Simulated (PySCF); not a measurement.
Dipole moment and polarisability of 7-methoxycoumarin

7-methoxycoumarin, C10H8O3.
Geometry (PBE0-D3(BJ)/def2-SVP, Å), atoms numbered from 1 in this order:
```
atom  x, y, z in Å
C1     3.5372    0.6125   -0.7101
O2     2.8333   -0.5961   -0.5986
C3     1.5205   -0.5629   -0.3305
C4     0.8801   -1.8167   -0.2356
C5    -0.4687   -1.8798    0.0406
C6    -1.2300   -0.7108    0.2316
C7    -2.6339   -0.6871    0.5253
C8    -3.2849    0.4875    0.6921
C9    -2.5931    1.7637    0.5772
O10   -3.0789    2.8522    0.6983
O11   -1.2377    1.6859    0.2984
C12   -0.5726    0.5271    0.1300
C13    0.7922    0.6132   -0.1485
H14    3.1473    1.2360   -1.5328
H15    4.5800    0.3484   -0.9249
H16    3.4998    1.1930    0.2278
H17    1.4802   -2.7151   -0.3855
H18   -0.9658   -2.8502    0.1147
H19   -3.1704   -1.6363    0.6122
H20   -4.3502    0.5463    0.9156
H21    1.2395    1.6036   -0.2141
```

Level: CAM-B3LYP/def2-SVPD (PySCF), static field, nuclei fixed, core orbitals frozen in the response. The polarisability tensor in these axes (au):

```
x   184.07 -21.07 -23.85
y   -21.07 142.33   6.23
z   -23.85   6.23  76.03
```

Question: Diagonalise the tensor; give its mean and Δα, where Δα² is half the sum of the squared differences of the eigenvalues.

Answer: Principal values 70.95, 133.72 and 197.75 au; mean 134.14 au = 19.88 Å³ = 22.12 × 10⁻⁴⁰ C²·m²/J; Δα = 109.81 au (82 % of the mean).

Question: What is the dipole moment, and where does it point?

Answer: (2.67, -3.71, -0.63) D, 4.61 D in size, pointing from the negative to the positive side. Measured along this direction, the outermost atoms are O10 at the negative end and H17 at the positive end.

Question: Directions of the eigenvectors, and the extent of the frame along each?

Answer: Largest value along (0.91, -0.37, -0.20), where the nuclei span 8.55 Å; middle along (0.37, 0.93, -0.05), 5.38 Å; least along (0.20, -0.03, 0.98), 1.80 Å. The response follows the extents in order.

Question: Molar refractivity from α?

Answer: Lorentz–Lorenz: R = (4π/3)N_A α = 2.5225 cm³/(mol·Å³) × 19.88 Å³ = 50.1 cm³/mol, in the limit of long wavelengths.

Question: Form Σ f/ω² (atomic units) for the 10 lowest TDDFT singlets, given as eV and f, and set it beside the mean polarisability, which is this sum over all singlets: 4.33, 0.3578; 4.86, 0.0186; 5.08, 0.0000; 5.60, 0.0933; 6.02, 0.1783; 6.34, 0.0088; 6.50, 0.2834; 6.75, 0.5007; 6.78, 0.0031; 6.82, 0.0013.

Answer: They add up to 33.87 au, 25.2 % of the 134.14 au; the largest single term is 14.11 au, from the state at 4.33 eV. Terms in order: 14.11, 0.58, 0.00, 2.20, 3.64, 0.16, 4.96, 8.14, 0.05, 0.02 au. Higher excitations give the rest. The strengths listed sum to 1.445.

Question: Traceless (Buckingham) quadrupole moment about the centre of nuclear charge: eigenvalues?

Answer: -27.09, -1.80, 28.90 D·Å. The values depend on the origin, since the dipole doesn't vanish. The electronic extent ⟨r²⟩ about the same centre is 2611 bohr², a root-mean-square distance of 2.82 Å for the 92 electrons.

Question: What depolarisation ratio follows for Rayleigh scattering of linearly polarised light, taking the static tensor?

Answer: ρ = 3Δα²/(45ᾱ² + 4Δα²) = 36177.2/(809751 + 48236.3) = 0.0422.

One conformer (not necessarily the lowest) at the PBE0-D3(BJ)/def2-SVP geometry, without solvent, vibrations or thermal averaging.

Timing: the TDDFT CAM-B3LYP/def2-SVPD run behind this (21 atoms in its input) needed 2.8 min of wall time on one thread of Intel Xeon Platinum 8488C, with a peak memory of 2 GiB. The host was shared with other jobs, which can slow a run.
